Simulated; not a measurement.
Input (CCSD(T)/def2-SVPD):

Input:
```yaml
crystal:
  periodic: [false, false, false]
  atoms:
    - {symbol: Ba, position_ang: [-0.00000000, -0.00000000, -0.60464707]}
    - {symbol: Cl, position_ang: [0.00000000, 0.00000000, 1.99177858]}
basis:
  gaussian:
    orbitals: def2-SVPD
total_charge: 1
magnetization: {spin_polarized: false}
correlation: {method: ccsd_t, electrons: outside_noble_gas}
output: {forces: true}
```

Output:

```
WARN dft: RAYON_NUM_THREADS=1 ignored (pool sized by the plan → 1); use --threads N
Functional definition: HF
integrals: 0.02 GiB planned
465 factors; integrals over basis functions are off by at most 5.5e-4 eV
mean field: 0.10 GiB planned
mean field evaluation 1: about -13175.8087 eV, gradient 3.9e1 eV
mean field evaluation 2: about -13175.8244 eV, gradient 3.8e1 eV
mean field evaluation 4: about -13180.4172 eV, gradient 1.2e0 eV
mean field evaluation 8: about -13180.4282 eV, gradient 9.0e-4 eV
mean field evaluation 16: about -13180.4282 eV, gradient 4.7e-6 eV
mean field -13180.42820171 eV, -484.3718023976 hartree, gradient 4.7e-6 eV, S^2 0.000000; 0 other end points of the search recorded, 0 dependent functions left out
9 core orbitals not correlated, not the lowest: weight in the atoms' cores, before any rotation towards them, 0.612 or more for the frozen orbitals, at most 0.378 for the correlated occupied ones
reference -13180.42820171 eV, -484.3718023976 hartree; 4, 4 occupied and 47, 47 virtual orbitals, 465 factors
densities: 0.11 GiB planned
second order -4.25564031 eV of doubles, -0.00000000 eV of singles
coupled cluster: 0.10 GiB planned
cycle   1  -4.47248246 eV  change   -2.2e-1 eV  update   4.2e-2
cycle   2  -4.53398840 eV  change   -6.2e-2 eV  update   1.2e-2
cycle   3  -4.55236354 eV  change   -1.8e-2 eV  update   6.6e-3
cycle   4  -4.55250664 eV  change   -1.4e-4 eV  update   1.5e-3
cycle   5  -4.55183772 eV  change    6.7e-4 eV  update   5.3e-4
cycle   6  -4.55170397 eV  change    1.3e-4 eV  update   1.8e-4
cycle   7  -4.55171776 eV  change   -1.4e-5 eV  update   5.5e-5
cycle   8  -4.55173374 eV  change   -1.6e-5 eV  update   1.7e-5
cycle   9  -4.55173589 eV  change   -2.2e-6 eV  update   5.0e-6
perturbative correction -0.11384226 eV, -0.0041836258 hartree
the calculation of the forces begins
Total energy: -13185.09377985 eV, -484.5432592321 hartree
Atom 0 at    -0.000000    -0.000000    -0.604647 Å, force    -0.000000     0.000000    -1.321709 eV/Å
Atom 1 at     0.000000     0.000000     1.991779 Å, force    -0.000000    -0.000000     1.321709 eV/Å
Dipole moment:    -0.000000    -0.000000    -1.955290 e Å
```
